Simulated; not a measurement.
Tc XXXIX, configuration 2s2 2p1 3d2 (not the ground configuration). All-electron calculation, scalar-relativistic Kohn-Sham, LDA (Slater exchange, Perdew-Zunger correlation), spin-polarised, spherical densities, point nucleus; open shells are filled with parallel spins first (spin-orbit coupling, left out, can overturn this in heavy ions). Program: a radial shooting solver on a logarithmic mesh with Libxc functionals.

Normalised radial functions P(r) = r R(r), r in bohr:

r	2p up	3d up	3d down
0.003336	0.0319	0.0002	0.0002
0.004107	0.0463	0.0003	0.0003
0.005097	0.0681	0.0006	0.0006
0.006275	0.0985	0.0011	0.0011
0.007726	0.1420	0.0019	0.0019
0.009513	0.2035	0.0035	0.0035
0.01171	0.2895	0.0062	0.0062
0.01454	0.4134	0.0113	0.0112
0.0179	0.5753	0.0199	0.0197
0.02204	0.7882	0.0346	0.0343
0.02713	1.0588	0.0595	0.0591
0.03367	1.4017	0.1029	0.1021
0.04146	1.7803	0.1707	0.1694
0.05104	2.1773	0.2764	0.2745
0.06284	2.5417	0.4342	0.4315
0.07737	2.8015	0.6572	0.6535
0.09603	2.8760	0.9628	0.9582
0.1182	2.6995	1.3135	1.3081
0.1456	2.2774	1.6733	1.6674
0.1792	1.6862	1.9606	1.9547
0.2224	1.0414	2.0733	2.0684
0.2739	0.5354	1.9235	1.9214
0.3372	0.2158	1.5265	1.5296
0.4151	0.0645	0.9992	1.0075
0.5111	0.0133	0.5159	0.5255
0.6344	0.0016	0.1905	0.1970
0.781	0.0001	0.0505	0.0533

2p up: eigenvalue -5704.1 eV, 0 radial nodes, <r> = 0.116 bohr, 90 % of the charge inside 0.187 bohr. 3d up: eigenvalue -2343.5 eV, 0 radial nodes, <r> = 0.258 bohr, 90 % of the charge inside 0.390 bohr. 3d down (empty): eigenvalue -2309.5 eV, 0 radial nodes, <r> = 0.259 bohr, 90 % of the charge inside 0.392 bohr.

The calculation behind this took 0.05 s (wall time) on one thread (processor not recorded).
